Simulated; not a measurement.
Born–Oppenheimer molecular dynamics of ClH$_{3}$Sn (5 atoms, charge 0, multiplicity 1). It starts at the highest image of a converged band, a first-order saddle point between two minima.

Computed with RKS r2SCANh/def2-SVP.

```
ensemble                      : NVE (velocity Verlet)
time step                     : 0.5 fs
steps asked                   : 200
starting velocities drawn for : 300 K
seed                          : 2596
```

Frames 2.5 fs apart, positions in Å.

Velocities at 25.0 fs (Å/ps):

```
Sn -0.85 -0.07 -1.83
Cl 1.36 -0.13 4.62
H 48.41 1.63 24.66
H -3.00 -0.77 12.12
H 6.80 12.08 16.60
```

```xyz
5
Properties=species:S:1:pos:R:3 time_fs=25.0 energy_less_start_eV=-0.138 T=657
Sn 0.243 -0.001 -0.482
Cl 1.332 0.006 2.067
H 2.224 -0.066 0.969
H -0.843 1.282 0.056
H -1.008 -1.359 -0.316
5
Properties=species:S:1:pos:R:3 time_fs=27.5 energy_less_start_eV=-0.256 T=962
Sn 0.241 -0.001 -0.487
Cl 1.337 0.005 2.077
H 2.300 -0.058 1.083
H -0.851 1.278 0.085
H -0.976 -1.312 -0.272
5
Properties=species:S:1:pos:R:3 time_fs=30.0 energy_less_start_eV=-0.388 T=1295
Sn 0.238 -0.001 -0.492
Cl 1.344 0.005 2.086
H 2.307 -0.044 1.279
H -0.859 1.266 0.110
H -0.932 -1.250 -0.220
5
Properties=species:S:1:pos:R:3 time_fs=32.5 energy_less_start_eV=-0.329 T=1149
Sn 0.236 -0.001 -0.497
Cl 1.350 0.004 2.097
H 2.375 -0.032 1.446
H -0.864 1.248 0.131
H -0.906 -1.206 -0.154
5
Properties=species:S:1:pos:R:3 time_fs=35.0 energy_less_start_eV=-0.448 T=1452
Sn 0.234 -0.001 -0.503
Cl 1.353 0.003 2.110
H 2.564 -0.023 1.547
H -0.866 1.228 0.148
H -0.913 -1.204 -0.070
5
Properties=species:S:1:pos:R:3 time_fs=37.5 energy_less_start_eV=-0.318 T=1122
Sn 0.231 0.000 -0.508
Cl 1.357 0.002 2.122
H 2.696 -0.014 1.677
H -0.866 1.212 0.162
H -0.943 -1.234 0.028
5
Properties=species:S:1:pos:R:3 time_fs=40.0 energy_less_start_eV=-0.445 T=1445
Sn 0.229 0.000 -0.514
Cl 1.366 0.001 2.134
H 2.679 -0.003 1.857
H -0.864 1.205 0.176
H -0.962 -1.266 0.125
5
Properties=species:S:1:pos:R:3 time_fs=42.5 energy_less_start_eV=-0.361 T=1233
Sn 0.227 0.001 -0.520
Cl 1.377 -0.001 2.144
H 2.591 0.008 2.053
H -0.860 1.208 0.190
H -0.949 -1.277 0.207
5
Properties=species:S:1:pos:R:3 time_fs=45.0 energy_less_start_eV=-0.421 T=1382
Sn 0.224 0.001 -0.526
Cl 1.384 -0.002 2.156
H 2.633 0.020 2.235
H -0.852 1.220 0.201
H -0.896 -1.257 0.266
5
Properties=species:S:1:pos:R:3 time_fs=47.5 energy_less_start_eV=-0.339 T=1175
Sn 0.220 0.000 -0.531
Cl 1.388 -0.003 2.168
H 2.745 0.033 2.406
H -0.836 1.238 0.210
H -0.811 -1.214 0.304
5
Properties=species:S:1:pos:R:3 time_fs=50.0 energy_less_start_eV=-0.265 T=984
Sn 0.217 0.000 -0.536
Cl 1.396 -0.004 2.181
H 2.742 0.044 2.541
H -0.810 1.257 0.215
H -0.714 -1.169 0.333
5
Properties=species:S:1:pos:R:3 time_fs=52.5 energy_less_start_eV=-0.362 T=1228
Sn 0.214 0.000 -0.542
Cl 1.408 -0.005 2.196
H 2.610 0.051 2.627
H -0.777 1.277 0.215
H -0.632 -1.151 0.376
```

Of the whole run (100 fs, mean temperature of the second half 885 K): The conserved energy stayed within 0.42 meV per atom of its start (net change 0.32 meV per atom), so the integration is sound. The kinetic energy rose, since the run started high on the potential surface and went downhill. It ends in pieces (ClH + H2Sn), so much of that is their flight and rotation, not heat. A run of 0.1 ps of so small a system gives no equilibrium averages. The orbitals stay closed-shell, which can raise the energy where a bond breaks towards radicals; this wasn't checked here.

Run time: 4.9 min on 1 thread of Intel(R) Xeon(R) 6975P-C (Granite Rapids), on a shared host, peak memory 0.14 GiB.
